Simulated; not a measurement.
The krypton ion Kr34+, configuration 1s1.5 2s0.5 (fractional occupations, a model configuration). All-electron calculation, Dirac Kohn-Sham, PBE, spin-unpolarised, spherical densities, point nucleus. Program: a radial shooting solver on a logarithmic mesh with Libxc functionals.

Normalised radial functions P(r) = r R(r) (large component), r in bohr:

| r | 2s1/2 |
|---|---|
| 0.001535 | 0.2462 |
| 0.00186 | 0.2927 |
| 0.002254 | 0.3471 |
| 0.002709 | 0.4075 |
| 0.003283 | 0.4799 |
| 0.003977 | 0.5624 |
| 0.004819 | 0.6553 |
| 0.005839 | 0.7581 |
| 0.007019 | 0.8644 |
| 0.008505 | 0.9805 |
| 0.01031 | 1.0968 |
| 0.01249 | 1.2054 |
| 0.01513 | 1.2948 |
| 0.01819 | 1.3482 |
| 0.02204 | 1.3511 |
| 0.0267 | 1.2774 |
| 0.03235 | 1.1025 |
| 0.0392 | 0.8049 |
| 0.04712 | 0.3934 |
| 0.05709 | -0.1618 |
| 0.06917 | -0.8117 |
| 0.08382 | -1.4869 |
| 0.1016 | -2.0852 |
| 0.1231 | -2.4888 |
| 0.1479 | -2.6017 |
| 0.1792 | -2.3980 |
| 0.2172 | -1.9223 |
| 0.2631 | -1.3165 |
| 0.3188 | -0.7507 |
| 0.3832 | -0.3576 |
| 0.4643 | -0.1282 |
| 0.5626 | -0.0338 |

2s1/2: eigenvalue -4206.4 eV, 1 radial node at r = 0.0542 bohr, <r> = 0.166 bohr, 90 % of the charge inside 0.254 bohr.

The run behind this took 0.03 s on one thread (processor not recorded).
